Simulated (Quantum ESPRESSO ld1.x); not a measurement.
Results of a calculation; reference values are marked as such.
Question: The aim is neutral thorium in [Rn] 6d2 7s2. This ld1.x (Quantum ESPRESSO 7.5) run was made with `OMP_NUM_THREADS=1 ld1.x < ld1.in > ld1.out`. Can the result be used? Name any fault.

```
 &input
    zed=90.0,
    iswitch=1,
    rel=0,
    dft='PZ',
    config='[Yb] 6d2 7s2',
    prefix='ld1',
    max_out_wfc=37,
    file_charge='ld1.rho',
 /
```

Output (excerpt):

```
     Program LD1 v.7.5 starts

 %%%%%%%%%%%%%%%%%%%%%%%%%%%%%%%%%%%%%%%%%%%%%%%%%%%%%%%%%%%%%%%%%%%%%%%%%%%%%%
     Error in routine el_config (1):
     wrong core: Yb
 %%%%%%%%%%%%%%%%%%%%%%%%%%%%%%%%%%%%%%%%%%%%%%%%%%%%%%%%%%%%%%%%%%%%%%%%%%%%%%

     stopping ...
```

Answer: No (refused). The line at issue: config='[Yb] 6d2 7s2'. The program stops in el_config with "wrong core: Yb": the cores known are He, Ne, Ar, Kr, Xe, Hg and Rn. The sound input gives -24353.8079 hartree.
